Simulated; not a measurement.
Input:

Input:
```yaml
crystal:
  periodic: [false, false, false]
  atoms:
    - {symbol: W, position_ang: [-0.00023426, 0.00014543, -0.00022207]}
    - {symbol: O, position_ang: [1.33006556, 0.25058317, -1.23724597]}
    - {symbol: H, position_ang: [2.02477416, 0.37992153, -1.87988999]}
    - {symbol: O, position_ang: [-1.32864565, -0.25146470, 1.23859200]}
    - {symbol: H, position_ang: [-2.01879838, -0.38363149, 1.88555486]}
basis:
  gaussian:
    orbitals: def2-TZVP
hamiltonian:
  xc: {name: PBE0}
magnetization: {spin_polarized: true, initial_magnetization: 2}
```

### Question
Which total energy does the run end on?

### Answer
-218.64083 Eh (PBE0/def2-TZVP). The basis has 114 functions.

The spin state was set by rule; other spins were not relaxed.
